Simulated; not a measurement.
Co V, configuration [Ne] 3s2 3p4 3d5 4d2 (not the ground configuration). Calculated with a radial shooting solver on a logarithmic mesh with Libxc functionals: scalar-relativistic Kohn-Sham, LDA (Slater exchange, Perdew-Zunger correlation), spin-polarised, spherical densities, point nucleus; open shells are filled with parallel spins first.

Normalised radial functions P(r) = r R(r), r in bohr:

| r | 2p down | 4s up |
|---|---|---|
| 0.004705 | 0.0135 | 0.0630 |
| 0.006127 | 0.0221 | 0.0784 |
| 0.007978 | 0.0361 | 0.0963 |
| 0.01039 | 0.0586 | 0.1163 |
| 0.01363 | 0.0956 | 0.1377 |
| 0.01775 | 0.1521 | 0.1570 |
| 0.02312 | 0.2385 | 0.1708 |
| 0.0301 | 0.3667 | 0.1731 |
| 0.0392 | 0.5493 | 0.1561 |
| 0.05104 | 0.7961 | 0.1117 |
| 0.06646 | 1.1057 | 0.0343 |
| 0.08724 | 1.4652 | -0.0768 |
| 0.1136 | 1.7954 | -0.1953 |
| 0.1479 | 2.0163 | -0.2839 |
| 0.1926 | 2.0298 | -0.2877 |
| 0.2508 | 1.7817 | -0.1628 |
| 0.3266 | 1.3169 | 0.0820 |
| 0.4252 | 0.7843 | 0.3502 |
| 0.5582 | 0.3463 | 0.4750 |
| 0.7268 | 0.1108 | 0.3077 |
| 0.9464 | 0.0231 | -0.1229 |
| 1.232 | 0.0028 | -0.6023 |
| 1.605 | 0.0002 | -0.8548 |
| 2.089 | 0.0000 | -0.7602 |
| 2.721 | 0.0000 | -0.4485 |
| 3.571 | 0.0000 | -0.1601 |
| 4.65 | 0.0000 | -0.0331 |
| 6.055 | 0.0000 | -0.0034 |
| 7.884 | 0.0000 | -0.0001 |

2p down: eigenvalue -862.33 eV, 0 radial nodes, <r> = 0.224 bohr, 90 % of the charge inside 0.367 bohr. 4s up (empty): eigenvalue -56.668 eV, 3 radial nodes at r = 0.0728, 0.302, 0.886 bohr, <r> = 1.84 bohr, 90 % of the charge inside 2.65 bohr.

Time and hardware: the calculation behind this took 0.2 s of wall time on one thread (processor not recorded).
